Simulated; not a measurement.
`O[SiH](F)[SiH2][SiH3]` + H₂Te → `O[SiH](F)[TeH]` + `[SiH3][SiH3]` at 700 K and 1 bar (cleavage of the Si–Si bond).

Computed with an electronic-structure code on PBE0-D4/def2-TZVP structures; ΔE is electronic, products minus reactants. CBS: MP2 limit from def2 TZ/QZ plus the TZ coupled-cluster correction, frozen cores. def2 core potentials past Kr. For Te outer-core shells are correlated without core-valence functions, which leaves a few kJ/mol of doubt a bond. One conformer a species, not always the lowest.

```json
{"species": "`O[SiH](F)[SiH2][SiH3]`", "CCSD(T)/CBS energy (Eh)": "-1046.52114", "H − E (kJ/mol)": "280.0", "S (J/(mol·K))": "556.6"}
{"species": "H₂Te", "CCSD(T)/CBS energy (Eh)": "-268.91024", "H − E (kJ/mol)": "57.2", "S (J/(mol·K))": "261.6"}
{"species": "`O[SiH](F)[TeH]`", "CCSD(T)/CBS energy (Eh)": "-733.71271", "H − E (kJ/mol)": "152.4", "S (J/(mol·K))": "439.5"}
{"species": "`[SiH3][SiH3]`", "CCSD(T)/CBS energy (Eh)": "-581.74359", "H − E (kJ/mol)": "186.8", "S (J/(mol·K))": "363.0"}
```

H − E and S are ideal-gas, rigid-rotor, harmonic terms from PBE0-D4/def2-TZVP, for one conformer and one mirror image of each species. 1 Eh = 2625.50 kJ/mol, R = 8.31446 J/(mol·K).

By hand: ΔE, ΔH, ΔS and ΔG.

ΔE = (-733.71271) + (-581.74359) − (-1046.52114) − (-268.91024) = -0.02492 Eh = -65.4 kJ/mol. Δ(H − E) = 152.4 + 186.8 − 280.0 − 57.2 = 2.0, so ΔH = -63.4 kJ/mol. ΔS = 439.5 + 363.0 − 556.6 − 261.6 = -15.7 J/(mol·K). ΔG = -63.4 − 700 × (-15.7)/1000 = -52.4 kJ/mol.

By hand: the equilibrium constant, and the temperature at which ΔG would vanish if ΔH and ΔS stayed fixed.

log₁₀ K = −ΔG/(RT ln 10) = 3.9. ΔG = 0 at ΔH/ΔS = 4038 K, far beyond where these terms or the molecules hold.

ΔH outweighs TΔS. A doubt of 5 kJ/mol in ΔE shifts log₁₀ K by 0.4 here. Other conformers and mirror images would add mixing entropy, several J/(mol·K) or more a flexible species. Modes under 60 cm⁻¹, often nearly free rotors, make the harmonic entropy too high. These are equilibria of isolated gas molecules and say nothing of rates. Largest T1 diagnostic: 0.013 (customary marks: 0.02 for closed shells, 0.045 for open ones).

Wall-clock times of runs on species here (3 to 12 atoms): PBE0-D4/def2-TZVP relaxation (4 runs), 1.4 to 57 s each; PBE0-D4/def2-TZVP vibrational analysis (4 runs), 1.5 s to 2.5 min each. They ran on 2 to 4 threads of Arm Neoverse V2 or Intel Xeon Platinum 8375C (where recorded). Some hosts were shared, and the program was a development build.
